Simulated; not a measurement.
Stepwise reaction of `[CH3][Y]([NH2])[NH2]` with hydrogen fluoride, as a gas-phase model of exchange steps in deposition or etching. ΔE in kJ/mol.

Calculated with an electronic-structure code (gas phase, PBE0-D4/def2-TZVP geometries, no zero-point term in ΔE). CCSD(T)/CBS adds triple-zeta CCSD(T) − MP2 to the extrapolated MP2 energy (def2 sets, frozen cores). This one scheme is used for every species. DFT in def2-TZVPP. B3LYP here is the variant with VWN-RPA as its local correlation; programs differ in this. Elements past krypton have def2 core potentials. For Y outer-core shells are correlated without core-valence functions, which leaves a few kJ/mol of doubt a bond. Each species was taken in one conformer, which may not be the lowest.

```tsv
step	reaction	PBE-D4	B3LYP-D4	ωB97M-V	CCSD(T)/CBS
2	`[CH3][Y]([NH2])[F]` + H–F → `[CH3][Y]([F])[F]` + NH₃	-134.5	-136.5	-134.1	-128.1
```

**Question.** Give the row of step 1, `[CH3][Y]([NH2])[NH2]` + H–F → `[CH3][Y]([NH2])[F]` + NH₃. (Estimate.)

**Answer.** Computed: 
| step | reaction | PBE-D4 | B3LYP-D4 | ωB97M-V | CCSD(T)/CBS |
| --- | --- | --- | --- | --- | --- |
| 1 | `[CH3][Y]([NH2])[NH2]` + H–F → `[CH3][Y]([NH2])[F]` + NH₃ | -138.8 | -141.7 | -140.9 | -133.7 |

**Question.** By hand: ΔE of the 2 steps together at CCSD(T)/CBS.

**Answer.** (-133.7) + (-128.1) = -261.8 kJ/mol, or -130.9 kJ/mol a step.

In ΔE each step is higher than the one before. All are downhill at CCSD(T)/CBS. PBE-D4 differs from CCSD(T)/CBS by -6.4 to -5.1 kJ/mol a step. Isolated molecules leave out the surface, adducts and barriers. Largest T1 diagnostic: 0.015.

Wall-clock times of runs on species here (2 to 11 atoms): PBE-D4/def2-TZVPP single point (5 runs), 0.2 to 2.6 s each; B3LYP-D4/def2-TZVPP single point (5 runs), 0.25 to 4.1 s each; PBE0-D4/def2-TZVP relaxation (5 runs), 0.76 to 45 s each; CCSD(T)/def2-TZVPP single point (5 runs), 0.25 s to 2.9 min each. They ran on 2 to 4 threads of AMD EPYC 7R13 or Arm Neoverse V1 (where recorded). Some hosts were shared, and the program was a development build.
